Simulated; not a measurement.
`FC(F)(F)O[SiH3]` + `O[SiH2][SiH3]` → `[SiH3]O[SiH2][SiH3]` + `OC(F)(F)F` at 700 K and 1 bar (ligand exchange at the Si–O bond).

Computed with an electronic-structure code on PBE0-D4/def2-TZVP structures; ΔE is electronic, products minus reactants. CCSD(T)/CBS adds triple-zeta CCSD(T) − MP2 to the extrapolated MP2 energy (def2 sets, frozen cores). One conformer a species, not always the lowest.

```
              species  CCSD(T)/CBS energy (Eh)  H − E (kJ/mol)  S (J/(mol·K))
    `FC(F)(F)O[SiH3]`               -703.52608           191.8          463.2
      `O[SiH2][SiH3]`               -656.96789           215.7          426.7
`[SiH3]O[SiH2][SiH3]`               -947.28799           281.5          535.7
          `OC(F)(F)F`               -413.21409           127.1          364.8
```

H − E and S are ideal-gas, rigid-rotor, harmonic terms from PBE0-D4/def2-TZVP, for one conformer and one mirror image of each species. 1 Eh = 2625.50 kJ/mol, R = 8.31446 J/(mol·K).

Task: By hand: ΔE, ΔH, ΔS and ΔG.

Result: ΔE = (-947.28799) + (-413.21409) − (-703.52608) − (-656.96789) = -0.00811 Eh = -21.3 kJ/mol. Δ(H − E) = 281.5 + 127.1 − 191.8 − 215.7 = 1.1, so ΔH = -20.2 kJ/mol. ΔS = 535.7 + 364.8 − 463.2 − 426.7 = 10.6 J/(mol·K). ΔG = -20.2 − 700 × (10.6)/1000 = -27.6 kJ/mol.

Task: By hand: the equilibrium constant, and the temperature at which ΔG would vanish if ΔH and ΔS stayed fixed.

Result: log₁₀ K = −ΔG/(RT ln 10) = 2.1. ΔH and −TΔS have one sign here, so there is no such temperature.

TΔS isn't small against ΔH here. A doubt of 5 kJ/mol in ΔE shifts log₁₀ K by 0.4 here. Other conformers and mirror images would add mixing entropy, several J/(mol·K) or more a flexible species. Modes under 60 cm⁻¹, often nearly free rotors, make the harmonic entropy too high. These are equilibria of isolated gas molecules and say nothing of rates. Largest T1 diagnostic: 0.012 (customary marks: 0.02 for closed shells, 0.045 for open ones).

ΔS is within the doubt of such terms, so its sign, and with it that verdict, could turn.

Wall-clock times of runs on species here (6 to 12 atoms): PBE0-D4/def2-TZVP relaxation (4 runs), 16 s to 3.1 min each; PBE0-D4/def2-TZVP vibrational analysis (4 runs), 60 s to 2.3 min each. They ran on 2 to 4 threads of AMD EPYC 7R13 or Arm Neoverse V1 (where recorded). Some hosts were shared, and the program was a development build.
